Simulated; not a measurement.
Reaction (formal exchange of groups at a C–In bond): `O/C=[C](\S)[InH2]` + CH₄ → `C/C(S)=C/O` + `[InH3]`

Computed with an electronic-structure code on PBE0-D4/def2-TZVP structures; ΔE is electronic, products minus reactants. CCSD(T)/CBS is the MP2 limit (def2-TZVPP, def2-QZVPP) plus CCSD(T) − MP2 in def2-TZVPP, frozen cores. This one scheme is used for every species. Double bonds are as drawn, so ΔE can hold a change between cis and trans. DFT in def2-TZVPP. Elements past krypton have def2 core potentials. For In outer-core shells are correlated without core-valence functions, which leaves a few kJ/mol of doubt a bond. Each species was taken in one conformer, which may not be the lowest.

| level | ΔE (kcal/mol) |
| --- | --- |
| r2SCAN-D4 | 13.9 |
| PBE0-D4 | 13.0 |
| MP2/def2-TZVPP | 16.3 |
| SCS-MP2/def2-TZVPP | 14.8 |
| CCSD(T)/def2-TZVPP | 14.3 |
| MP2/def2-QZVPP | 16.5 |
| SCS-MP2/def2-QZVPP | 14.9 |
| HF/CBS(def2) | 10.2 |

(1) What does CCSD(T)/CBS give? (An estimate is asked.)

Largest T1 diagnostic among the species: 0.015.

## Answers

(1) Computed: +14.7 kcal/mol. The listed levels differ from it by -0.8, -1.7, 1.6, 0.1, -0.4, 1.8, 0.2, -4.5 kcal/mol.

From PBE to PBE0 (25 % exact exchange), in def2-TZVPP and without D4, ΔE moves by −1.0 kcal/mol. In def2-TZVPP, CCSD(T) changes the Hartree–Fock value by +3.9 kcal/mol (the triples alone add +1.1 kcal/mol) and MP2 changes it by +6.0 kcal/mol.

CCSD(T)/CBS has its own doubt, a few kJ/mol and more with outer-core shells, so smaller differences from it don't rank the levels.

Wall-clock times of runs on species here (4 to 11 atoms): PBE0-D4/def2-TZVPP single point (4 runs), 0.25 to 4.4 s each on 2 to 4 threads; PBE0-D4/def2-TZVP relaxation (4 runs), 0.85 to 92 s each on 2 to 4 threads; MP2/def2-QZVPP single point (2 runs), 20 to 23 s each on 4 threads; CCSD(T)/def2-TZVPP single point (4 runs), 0.55 s to 2.5 min each on 2 to 4 threads. They ran on Arm Neoverse V2 or Intel Xeon Platinum 8259CL (where recorded). Some hosts were shared, and the program was a development build.
